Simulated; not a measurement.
Species: Rf5+. Configuration: [Rn] 5f(5/2: 6, 7/2: 6) 7s1 (not the ground configuration).

Method: Dirac Kohn-Sham, PBE, spin-unpolarised, spherical densities, finite nucleus; Fermi nuclear charge, rms radius 5.95 fm (estimated from 0.836 A^(1/3) + 0.57 fm); computed with a radial shooting solver on a logarithmic mesh with Libxc functionals.

Energy parts (eV):
| part | energy |
|---|---|
| total | -1053265.45 |
| kinetic | 1397334.26 |
| electron-nucleus | -2812367.90 |
| Hartree | 378178.55 |
| exchange-correlation | -16410.36 |

Orbitals (lengths in bohr, moments of r in powers of bohr; <r^-3> diverges for s and p1/2; r(90%) holds 90 % of the orbital's charge):
orbital  occ.  eigenvalue (eV)  r(90%)  <r^-3>       <r^4>  small-component weight
1s1/2       2        -157189.7  0.0212       -   9.894e-08                1.71e-01
2s1/2       2        -30894.39  0.0741       -  0.00001250                4.13e-02
2p1/2       2        -29984.86  0.0632       -   6.793e-06                4.17e-02
2p3/2       4        -22793.50  0.0792   55710  0.00001646                3.32e-02
3s1/2       2        -8144.217   0.180       -   0.0004451                1.44e-02
3p1/2       2        -7712.619   0.172       -   0.0003664                1.44e-02
3p3/2       4        -6003.642   0.202   14610   0.0006947                1.19e-02
3d3/2       4        -5326.620   0.179    2631   0.0004255                1.18e-02
3d5/2       6        -5009.174   0.187    1864   0.0005051                1.12e-02
4s1/2       2        -2269.473   0.374       -    0.008537                5.49e-03
4p1/2       2        -2064.637   0.374       -    0.008389                5.40e-03
4p3/2       4        -1592.533   0.429    4123     0.01468                4.42e-03
4d3/2       4        -1270.987   0.429   715.7     0.01437                4.20e-03
4d5/2       6        -1189.291   0.444   490.7     0.01658                3.98e-03
4f5/2       6        -765.8026   0.432   129.7     0.01467                3.63e-03
4f7/2       8        -742.5832   0.440   119.1     0.01569                3.55e-03
5s1/2       2        -589.7592   0.740       -      0.1331                1.97e-03
5p1/2       2        -502.5963   0.764       -      0.1503                1.86e-03
5p3/2       4        -375.6879   0.881    1102      0.2651                1.48e-03
5d3/2       4        -248.1090   0.969   167.5      0.3836                1.26e-03
5d5/2       6        -229.4216    1.01   112.5      0.4491                1.17e-03
6s1/2       2        -140.0861    1.57       -       2.679                5.27e-04
6p1/2       2        -111.5824    1.71       -       3.780                4.47e-04
6p3/2       4         -87.8643    2.02   197.5       7.202                3.26e-04
5f5/2       6         -84.9622    1.35   19.02       1.455                7.45e-04
5f7/2       6         -81.6959    1.38   17.09       1.609                7.14e-04
7s1/2       1         -49.4445    3.33       -       54.00                1.31e-04

The highest occupied level is 7s1/2 at -49.445 eV. Summed over all electrons, <r^2> = 44.15 bohr^2, which gives a Langevin (diamagnetic) susceptibility term of -35 x 10^-6 cm^3/mol.

The run behind this took 0.27 s of wall time on one thread (processor not recorded).
